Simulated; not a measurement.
Values are calculated unless marked as measured or tabulated.
Question: The mean radii <r> (bohr) of the occupied orbitals of an atom or ion are listed with their occupations. Code: a radial shooting solver on a logarithmic mesh with Libxc functionals. Model: Dirac Kohn-Sham, relativistic LDA (MacDonald-Vosko exchange, VWN5 correlation), spin-unpolarised, spherical densities, finite nucleus; Fermi nuclear charge, rms radius of each element as measured or else 0.836 A^(1/3) + 0.57 fm.

| orbital | occ. | <r> |
|---|---|---|
| 1s1/2 | 2 | 0.01150 |
| 2s1/2 | 2 | 0.04731 |
| 2p1/2 | 2 | 0.03757 |
| 2p3/2 | 4 | 0.04935 |
| 3s1/2 | 2 | 0.1239 |
| 3p1/2 | 2 | 0.1154 |
| 3p3/2 | 4 | 0.1365 |
| 3d3/2 | 4 | 0.1168 |
| 3d5/2 | 6 | 0.1227 |
| 4s1/2 | 2 | 0.2667 |
| 4p1/2 | 2 | 0.2630 |
| 4p3/2 | 4 | 0.3026 |
| 4d3/2 | 4 | 0.2952 |
| 4d5/2 | 6 | 0.3064 |
| 4f5/2 | 6 | 0.2874 |
| 4f7/2 | 8 | 0.2927 |
| 5s1/2 | 2 | 0.5366 |
| 5p1/2 | 2 | 0.5502 |
| 5p3/2 | 4 | 0.6317 |
| 5d3/2 | 4 | 0.6819 |
| 5d5/2 | 6 | 0.7086 |
| 6s1/2 | 2 | 1.134 |
| 6p1/2 | 2 | 1.226 |
| 6p3/2 | 4 | 1.427 |
| 5f5/2 | 6 | 0.8947 |
| 5f7/2 | 5 | 0.9152 |

Name the element and its charge. Open shells, if any, fill j = l - 1/2 first.

Answer: Z = 103, lawrencium, charge +6: Lr6+ in [Rn] 5f11. The 1s radius gives Z: for a bare nucleus <r> = (2 gamma + 1)/(2Z) with gamma = sqrt(1 - (Z/c)^2), 0.01126 bohr for Z = 103, and screening makes it slightly larger (0.01150 here). The occupations add up to 97, and the charge is Z minus that.

Timing: the run behind this took 0.19 s of wall time on one thread (processor not recorded).
